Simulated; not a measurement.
Task: The rutherfordium ion Rf2+, configuration [Rn] 5f14 7s2 (the NIST ground configuration). Calculated with a radial shooting solver on a logarithmic mesh with Libxc functionals: Dirac Kohn-Sham, PBE, spin-unpolarised, spherical densities, point nucleus; speed of light set to 1370.36 atomic units (10 times the physical value, a model run). Some entries of the table are withheld. Estimate them.

orbital  occ.  eigenvalue (Ry)  r(max) (bohr)  <r^2> (bohr^2)
1s1/2       2        -9539.963       0.009623       0.0002809
2s1/2       2        -1698.461        0.05193        0.004272
2p1/2       2        -1650.098        0.04010        0.003124
2p3/2       4        -1646.722        0.04019        0.003135
3s1/2       2        -446.2928         0.1393         0.02528
3p1/2       2        -421.9887         0.1302         0.02291
3p3/2       4        -421.2053         0.1304         0.02297
3d3/2       4        -375.8519         0.1010         0.01717
3d5/2       6        -375.6293         0.1011         0.01719
4s1/2       2        -120.7430         0.2992          0.1088
4p1/2       2        -109.0291         0.2949          0.1078
4p3/2       4        -108.8145         0.2952          0.1081
4d3/2       4        -86.87303            (1)          0.1040
4d5/2       6        -86.81639            (2)          0.1041
4f5/2       6        -56.04140            (3)         0.09131
4f7/2       8        -56.02330            (4)         0.09134
5s1/2       2        -27.99355         0.5959          0.4322
5p1/2       2        -23.09806         0.6081          0.4615
5p3/2       4        -23.04166         0.6088          0.4625
5d3/2       4        -14.28776         0.6372          0.5442
5d5/2       6        -14.27494         0.6374          0.5446
6s1/2       2         -5.03096          1.265           2.143
5f5/2       6         -3.64522         0.7159          0.9148
5f7/2       8         -3.64268         0.7161          0.9152
6p1/2       2         -3.62153          1.371             (5)
6p3/2       4         -3.61279          1.372             (6)
7s1/2       2         -1.27126          3.042           12.18

Result: 
(1) 4d3/2 r(max) (bohr): 0.2812
(2) 4d5/2 r(max) (bohr): 0.2813
(3) 4f5/2 r(max) (bohr): 0.2331
(4) 4f7/2 r(max) (bohr): 0.2331
(5) 6p1/2 <r^2> (bohr^2): 2.647
(6) 6p3/2 <r^2> (bohr^2): 2.654

The calculation behind this took 0.22 s of wall time on one thread (processor not recorded).
